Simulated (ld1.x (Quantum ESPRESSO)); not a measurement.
# LDA (PZ) TM dataset for nickel, scalar-relativistic all-electron reference.

ld1.x (Quantum ESPRESSO) 7.5 was run on this input:

```
&input
   title='Ni', zed=28., rel=1, dft='PZ', iswitch=3,
   config='[Ar] 3d8 4s2 4p0',
   nld=3, rlderiv=2.25, eminld=-7.0, emaxld=5.0, deld=0.02
 /
 &inputp
   pseudotype=2, tm=.true., lloc=0,
   nlcc=.true., rcore=0.70,
   file_pseudopw='Ni.UPF', file_wfcaegen='ae.wfc', file_wfcncgen='nc.wfc', file_beta='beta', file_chi='chi'
 /
3
3P  2  1   6.00   0.00  0.85  0.85  0.0
3D  3  2   8.00   0.00  0.85  0.85  0.0
4S  1  0   2.00   0.00  2.05  2.05  0.0
 &test
   configts(1)='3p6 3d8 4s2 4p0'
 /
```

Command:

```bash
ld1.x < Ni.in > Ni.out
```

Output (shortened: banner, matrices, multipoles, cross overlaps and the repeated all-electron block are left out):

```
Program LD1 v.7.5
     --------------------------- All-electron run ----------------------------

     Ni
     scalar relativistic calculation

     atomic number is 28.00
     dft =PZ   lsd =0 sic =0 latt =0  beta=0.20 tr2=1.0E-14
     Exchange-correlation= PZ
                           (   1   1   0   0   0   0   0)
     mesh =1195 r(mesh) =  98.77016 a.u. xmin = -7.00 dx = 0.01250
     1 Ry =  13.60569312 eV, c = 137.03599908

     n l     nl                  e(Ry)          e(Ha)          e(eV)
     1 0     1S 1( 2.00)      -602.3315      -301.1658     -8195.1378
     2 0     2S 1( 2.00)       -72.0170       -36.0085      -979.8406
     2 1     2P 1( 6.00)       -62.0451       -31.0226      -844.1671
     3 0     3S 1( 2.00)        -8.1215        -4.0607      -110.4982
     3 1     3P 1( 6.00)        -5.2373        -2.6186       -71.2568
     3 2     3D 1( 8.00)        -0.6716        -0.3358        -9.1379
     4 0     4S 1( 2.00)        -0.4311        -0.2156        -5.8660
     4 1     4P 1( 0.00)        -0.0986        -0.0493        -1.3419

     final scf error:  8.2E-15 reached in  33 iterations

     Etot =   -3036.111944 Ry,   -1518.055972 Ha,  -41308.407400 eV

     Ekin =    3076.963985 Ry,    1538.481993 Ha,   41864.227733 eV
     Encl =   -7292.256356 Ry,   -3646.128178 Ha,  -99216.202148 eV
     Eh   =    1300.582333 Ry,     650.291167 Ha,   17695.324110 eV
     Exc  =    -121.401907 Ry,     -60.700954 Ha,   -1651.757096 eV

     normalization and overlap integrals

     s(1S/1S) =  1.000000  <r> =   0.0542  <r2> =    0.0039  r(max) =   0.0353
     s(2S/2S) =  1.000000  <r> =   0.2454  <r2> =    0.0711  r(max) =   0.2055
     s(2P/2P) =  1.000000  <r> =   0.2155  <r2> =    0.0570  r(max) =   0.1641
     s(3S/3S) =  1.000000  <r> =   0.7415  <r2> =    0.6357  r(max) =   0.6410
     s(3P/3P) =  1.000000  <r> =   0.7794  <r2> =    0.7184  r(max) =   0.6491
     s(3D/3D) =  1.000000  <r> =   1.0112  <r2> =    1.3888  r(max) =   0.6252
     s(4S/4S) =  1.000000  <r> =   2.7825  <r2> =    9.0536  r(max) =   2.2096
     s(4P/4P) =  1.000000  <r> =   4.2142  <r2> =   21.5588  r(max) =   3.1355

     ------------------------ End of All-electron run ------------------------

     --------------------- Generating NC pseudopotential ---------------------

      Generating local pot.: lloc=0, matching radius rcloc =   2.0500

      Computing core charge for nlcc:

       r > 0.71 : true rho core
       r < 0.71 : rho core = a sin(br)/r    a=   6.35  b=   3.27

      Integrated core pseudo-charge :   2.39

      Wfc   3P  rcut= 0.855  Using Troullier-Martins method

      Wfc   3D  rcut= 0.855  Using Troullier-Martins method

     ------------------- End of pseudopotential generation -------------------

     Computing logarithmic derivative in   2.25143
     Computing logarithmic derivative in   2.25143
     Computing the partial wave expansion
       no projector for channel:   0
     R is outside the sphere for l=    1 j= 0.00
     R is outside the sphere for l=    2 j= 0.00

     ---------------------- Testing the pseudopotential ----------------------

     Ni
     scalar relativistic calculation

     atomic number is 28.00   valence charge is 16.00
     dft =PZ   lsd =0 sic =0 latt =0  beta=0.20 tr2=1.0E-14
     mesh =1195 r(mesh) =  98.77016 xmin = -7.00 dx = 0.01250

     n l     nl             e AE (Ry)        e PS (Ry)    De AE-PS (Ry)
     2 1     3P   1( 6.00)       -5.23728       -5.23741        0.00013
     3 2     3D   1( 8.00)       -0.67162       -0.67159       -0.00003
     1 0     4S   1( 2.00)       -0.43115       -0.43115        0.00000
     3 1     4P   1( 0.00)       -0.09863       -0.05996       -0.03867  !

     eps = 7.6E-15  iter = 20

     Etot =   -3036.111944 Ry,   -1518.055972 Ha,  -41308.407400 eV
     Etotps =  -258.438535 Ry,    -129.219267 Ha,   -3516.235398 eV

     Ekin =     190.173087 Ry,      95.086544 Ha,    2587.436664 eV
     Encl =    -383.139096 Ry,    -191.569548 Ha,   -5212.872967 eV
     Ehrt =     224.302652 Ry,     112.151326 Ha,    3051.793056 eV
     Ecxc =     -33.699943 Ry,     -16.849971 Ha,    -458.511082 eV
     (Ecc =      -3.154741 Ry,      -1.577370 Ha,     -42.922432 eV)
     Epseu=    -256.075235 Ry,    -128.037618 Ha,   -3484.081068 eV

     ---------------------- End of pseudopotential test ----------------------
```

Generation and configuration tests took about 2.1 s on one core of a shared server CPU.

Transferability test of the new file with ld1.x, input:

```
&input
   title='Ni', zed=28., rel=1, dft='PZ', iswitch=2,
   config='[Ar] 3d8 4s2 4p0'
 /
 &test
   file_pseudo='Ni.UPF', nconf=10,
   configts(1)='3p6 3d8 4s2 4p0',
   configts(2)='3p6 3d8 4s1 4p0',
   configts(3)='3p6 3d8 4s0 4p0',
   configts(4)='3p6 3d7 4s0 4p0',
   configts(5)='3p6 3d6 4s0 4p0',
   configts(6)='3p6 3d8.5 4s1.5 4p0',
   configts(7)='3p6 3d9 4s1 4p0',
   configts(8)='3p6 3d8 4s0 4p2',
   configts(9)='3p6 3d8 4s2 4p0', lsdts(9)=1,
   configts(10)='3p6 3d8 4s1 4p0', lsdts(10)=1
 /
```

```bash
ld1.x < Ni.test.in > Ni.test.out
```

Pseudopotential blocks of its output, shortened (energy terms left out; the distinct warnings before each block abridged to one line each):

```
     BEWARE! Errors in PS-KS equations
     ---------------------- Testing the pseudopotential ----------------------

     n l     nl             e AE (Ry)        e PS (Ry)    De AE-PS (Ry)
     2 1     3P   1( 6.00)       -5.23728       -5.23741        0.00013
     3 2     3D   1( 8.00)       -0.67162       -0.67159       -0.00003
     1 0     4S   1( 2.00)       -0.43115       -0.43115        0.00000
     3 1     4P   1( 0.00)       -0.09863       -0.05996       -0.03867  !

     eps = 4.4E-15  iter = 14

     Etot =   -3036.111944 Ry,   -1518.055972 Ha,  -41308.407400 eV
     Etotps =  -258.438533 Ry,    -129.219266 Ha,   -3516.235366 eV

     ---------------------- End of pseudopotential test ----------------------

          BEWARE! Errors in PS-KS equations
     Warning: n=2, l=1 expected 0 nodes, found 1
     ---------------------- Testing the pseudopotential ----------------------

     n l     nl             e AE (Ry)        e PS (Ry)    De AE-PS (Ry)
     2 1     3P   1( 6.00)       -5.91349       -5.90742       -0.00607  !
     3 2     3D   1( 8.00)       -1.34216       -1.33762       -0.00454
     1 0     4S   1( 1.00)       -0.99315       -0.99443        0.00128
     3 1     4P   1( 0.00)       -0.57324       -0.48883       -0.08441  !

     eps = 1.7E-15  iter = 10

     Etot =   -3035.406302 Ry,   -1517.703151 Ha,  -41298.806649 eV
     Etotps =  -257.732323 Ry,    -128.866161 Ha,   -3506.626893 eV
     dEtot_ae =       0.705642 Ry
     dEtot_ps =       0.706210 Ry,   Delta E=      -0.000568 Ry

     ---------------------- End of pseudopotential test ----------------------

          ---------------------- Testing the pseudopotential ----------------------

     n l     nl             e AE (Ry)        e PS (Ry)    De AE-PS (Ry)
     2 1     3P   1( 6.00)       -6.69209       -6.67918       -0.01291  !
     3 2     3D   1( 8.00)       -2.10990       -2.10069       -0.00922  !
     1 0     4S   1( 0.00)       -1.60533       -1.61083        0.00550  !
     3 1     4P   1( 0.00)       -1.10670       -0.97057       -0.13613  !

     eps = 6.6E-15  iter =  9

     Etot =   -3034.108361 Ry,   -1517.054180 Ha,  -41281.147256 eV
     Etotps =  -256.431304 Ry,    -128.215652 Ha,   -3488.925634 eV
     dEtot_ae =       2.003584 Ry
     dEtot_ps =       2.007228 Ry,   Delta E=      -0.003645 Ry

     ---------------------- End of pseudopotential test ----------------------

          BEWARE! Errors in PS-KS equations
     ---------------------- Testing the pseudopotential ----------------------

     n l     nl             e AE (Ry)        e PS (Ry)    De AE-PS (Ry)
     2 1     3P   1( 6.00)       -8.13124       -8.18514        0.05390  !
     3 2     3D   1( 7.00)       -3.48270       -3.52732        0.04462  !
     1 0     4S   1( 0.00)       -2.46620       -2.47132        0.00512  !
     3 1     4P   1( 0.00)       -1.86648       -1.63026       -0.23622  !

     eps = 6.2E-16  iter =  9

     Etot =   -3031.330247 Ry,   -1515.665124 Ha,  -41243.349100 eV
     Etotps =  -253.637562 Ry,    -126.818781 Ha,   -3450.914836 eV
     dEtot_ae =       4.781697 Ry
     dEtot_ps =       4.800970 Ry,   Delta E=      -0.019274 Ry

     ---------------------- End of pseudopotential test ----------------------

          BEWARE! Errors in PS-KS equations
     Warning: n=3, l=2 expected 0 nodes, found 1
     ---------------------- Testing the pseudopotential ----------------------

     n l     nl             e AE (Ry)        e PS (Ry)    De AE-PS (Ry)
     2 1     3P   1( 6.00)       -9.76211       -9.90182        0.13971  !
     3 2     3D   1( 6.00)       -5.05494       -5.16897        0.11403  !
     1 0     4S   1( 0.00)       -3.43060       -3.44593        0.01533  !
     3 1     4P   1( 0.00)       -2.74049       -2.37868       -0.36181  !

     eps = 2.7E-15  iter =  9

     Etot =   -3027.077101 Ry,   -1513.538551 Ha,  -41185.482099 eV
     Etotps =  -249.305171 Ry,    -124.652586 Ha,   -3391.969655 eV
     dEtot_ae =       9.034843 Ry
     dEtot_ps =       9.133361 Ry,   Delta E=      -0.098518 Ry

     ---------------------- End of pseudopotential test ----------------------

          ---------------------- Testing the pseudopotential ----------------------

     n l     nl             e AE (Ry)        e PS (Ry)    De AE-PS (Ry)
     2 1     3P   1( 6.00)       -5.04383       -5.02426       -0.01957  !
     3 2     3D   1( 8.50)       -0.50383       -0.48933       -0.01451  !
     1 0     4S   1( 1.50)       -0.38770       -0.39049        0.00279
     3 1     4P   1( 0.00)       -0.07943       -0.04891       -0.03051  !

     eps = 9.0E-15  iter = 17

     Etot =   -3036.200223 Ry,   -1518.100112 Ha,  -41309.608498 eV
     Etotps =  -258.522147 Ry,    -129.261074 Ha,   -3517.373001 eV
     dEtot_ae =      -0.088279 Ry
     dEtot_ps =      -0.083615 Ry,   Delta E=      -0.004664 Ry

     ---------------------- End of pseudopotential test ----------------------

          BEWARE! Errors in PS-KS equations
     ---------------------- Testing the pseudopotential ----------------------

     n l     nl             e AE (Ry)        e PS (Ry)    De AE-PS (Ry)
     2 1     3P   1( 6.00)       -4.87749       -4.84831       -0.02918  !
     3 2     3D   1( 9.00)       -0.36156       -0.34153       -0.02003  !
     1 0     4S   1( 1.00)       -0.34818       -0.35524        0.00706  !
     3 1     4P   1( 0.00)       -0.06209       -0.03897       -0.02312  !

     eps = 3.1E-15  iter = 15

     Etot =   -3036.231706 Ry,   -1518.115853 Ha,  -41310.036848 eV
     Etotps =  -258.542220 Ry,    -129.271110 Ha,   -3517.646110 eV
     dEtot_ae =      -0.119762 Ry
     dEtot_ps =      -0.103688 Ry,   Delta E=      -0.016074 Ry

     ---------------------- End of pseudopotential test ----------------------

          BEWARE! Errors in PS-KS equations
     ---------------------- Testing the pseudopotential ----------------------

     n l     nl             e AE (Ry)        e PS (Ry)    De AE-PS (Ry)
     2 1     3P   1( 6.00)       -5.50439       -5.61765        0.11326  !
     3 2     3D   1( 8.00)       -0.93074       -1.04247        0.11173  !
     1 0     4S   1( 0.00)       -0.59442       -0.67171        0.07730  !
     3 1     4P   1( 2.00)       -0.21641       -0.20352       -0.01290  !

     eps = 6.6E-15  iter = 14

     Etot =   -3035.400642 Ry,   -1517.700321 Ha,  -41298.729638 eV
     Etotps =  -257.599509 Ry,    -128.799755 Ha,   -3504.819871 eV
     dEtot_ae =       0.711302 Ry
     dEtot_ps =       0.839023 Ry,   Delta E=      -0.127721 Ry

     ---------------------- End of pseudopotential test ----------------------

          BEWARE! Errors in PS-KS equations
     ---------------------- Testing the pseudopotential ----------------------

     n l     nl             e AE (Ry)        e PS (Ry)    De AE-PS (Ry)
     2 1     3P   1( 3.00)       -5.30492       -5.31311        0.00819  !
     3 2     3D   1( 5.00)       -0.73198       -0.73741        0.00542  !
     1 0     4S   1( 1.00)       -0.44254       -0.44200       -0.00054
     3 1     4P   1( 0.00)       -0.10262       -0.06161       -0.04101  !
     2 1     3P   2( 3.00)       -5.15295       -5.14351       -0.00945  !
     3 2     3D   2( 3.00)       -0.59791       -0.59120       -0.00671  !
     1 0     4S   2( 1.00)       -0.41875       -0.41942        0.00066
     3 1     4P   2( 0.00)       -0.09479       -0.05864       -0.03615  !

     eps = 6.7E-15  iter = 17

     Etot =   -3036.178997 Ry,   -1518.089499 Ha,  -41309.319706 eV
     Etotps =  -258.511644 Ry,    -129.255822 Ha,   -3517.230103 eV
     dEtot_ae =      -0.067053 Ry
     dEtot_ps =      -0.073112 Ry,   Delta E=       0.006059 Ry

     ---------------------- End of pseudopotential test ----------------------

          BEWARE! Errors in PS-KS equations
     ---------------------- Testing the pseudopotential ----------------------

     n l     nl             e AE (Ry)        e PS (Ry)    De AE-PS (Ry)
     2 1     3P   1( 3.00)       -5.97656       -5.97784        0.00128
     3 2     3D   1( 5.00)       -1.40327       -1.40388        0.00061
     1 0     4S   1( 1.00)       -1.03277       -1.03357        0.00080
     3 1     4P   1( 0.00)       -0.60330       -0.51271       -0.09060  !
     2 1     3P   2( 3.00)       -5.82008       -5.80537       -0.01471  !
     3 2     3D   2( 3.00)       -1.25181       -1.24102       -0.01079  !
     1 0     4S   2( 0.00)       -0.92807       -0.93017        0.00210
     3 1     4P   2( 0.00)       -0.52107       -0.44528       -0.07579  !

     eps = 4.5E-15  iter = 16

     Etot =   -3035.506957 Ry,   -1517.753478 Ha,  -41300.176123 eV
     Etotps =  -257.838358 Ry,    -128.919179 Ha,   -3508.069574 eV
     dEtot_ae =       0.604988 Ry
     dEtot_ps =       0.600175 Ry,   Delta E=       0.004813 Ry

     ---------------------- End of pseudopotential test ----------------------
```
